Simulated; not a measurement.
Reaction (formal exchange of groups at the Si–Ge bond): `O[SiH2][SiH2][GeH3]` + `CF` → `O[SiH2][SiH2]CF` + GeH₄

Gas-phase electronic energies from the program, PBE0-D4/def2-TZVP geometries. CCSD(T)/CBS is the MP2 limit (def2-TZVPP, def2-QZVPP) plus CCSD(T) − MP2 in def2-TZVPP, frozen cores. This one scheme is used for every species. Functionals use def2-TZVPP. B3LYP here is the variant with VWN-RPA as its local correlation; programs differ in this. For Ge outer-core shells are correlated without core-valence functions, which leaves a few kJ/mol of doubt a bond. Scalar relativity is left out up to krypton. Each species was taken in one conformer, which may not be the lowest.

(1) Is it downhill or uphill in electronic energy at CCSD(T)/CBS, and by how much? (An estimate is asked.)

(2) What do these levels give: r2SCAN-D4, PBE, PBE0, B3LYP, MP2/def2-TZVPP, SCS-MP2/def2-TZVPP, CCSD/def2-TZVPP, CCSD(T)/def2-TZVPP, HF/def2-QZVPP, MP2/def2-QZVPP, HF/CBS(def2), MP2/CBS(def2)? (Best estimate.)

Largest T1 diagnostic among the species: 0.012.

## Answers

(1) The program gave: Uphill: ΔE = +0.53 eV.

(2) The calculation gave: r2SCAN-D4 0.50, PBE 0.51, PBE0 0.54, B3LYP 0.47, MP2/def2-TZVPP 0.53, SCS-MP2/def2-TZVPP 0.49, CCSD/def2-TZVPP 0.51, CCSD(T)/def2-TZVPP 0.52, HF/def2-QZVPP 0.45, MP2/def2-QZVPP 0.53, HF/CBS(def2) 0.45, MP2/CBS(def2) 0.54 eV.

In def2-TZVPP, CCSD(T) changes the Hartree–Fock value by +0.06 eV (the triples alone add +0.00 eV) and MP2 changes it by +0.07 eV.

Wall-clock times of runs on species here (5 to 12 atoms): PBE0-D4/def2-TZVPP single point (4 runs), 0.55 to 3.8 s each; CCSD(T)/def2-TZVPP single point (4 runs), 1.5 s to 4.4 min each. They ran on 2 to 4 threads of Arm Neoverse V1 or Arm Neoverse V2 (where recorded). Some hosts were shared, so the times are rough. The program was a development build.
